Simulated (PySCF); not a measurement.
Gas-phase reaction: 6 CHF3 + 4 C ⇌ 3 C2F6 + C4H6 (butadiene)

Computed with PySCF and rigid-rotor harmonic-oscillator thermochemistry at 1 bar. † marks an energy on the PBE0/def2-TZVP geometry and frequencies; other levels use their own. CCSD(T) freezes the core. Open shells (unrestricted): C (multiplicity 3, electronic degeneracy 9); the rest are closed-shell singlets. Spin-orbit splitting is ignored; it lowers the true energy and changes the entropy of C. CCSD(T) isn't extrapolated to the basis-set limit. The harmonic model lacks anharmonicity and excited electronic states, which grow with temperature; levels with a mode under 35 cm⁻¹ are left out. Internal rotation in C2F6, C4H6 (butadiene) is treated as a harmonic vibration of one conformer, which makes the entropy rough.

```
level               ΔE electronic, kJ  ΔH°(298 K), kJ  ΔS°(298 K), J/K  ΔG°(1800 K), kJ
------------------  -----------------  --------------  ---------------  ---------------
CCSD(T)/def2-SVP†               -2584           -2546             -919             -942
PBE/def2-SVP                    -2917           -2880             -907            -1299
LDA/def2-TZVP†                  -3223           -3185             -919            -1580
ωB97M-V/def2-TZVP†              -2673           -2635             -919            -1030
ωB97X-V/def2-TZVP†              -2663           -2625             -919            -1020
```
ΔH° is lowest at LDA/def2-TZVP† and highest at CCSD(T)/def2-SVP†. No reference value is set beside these.
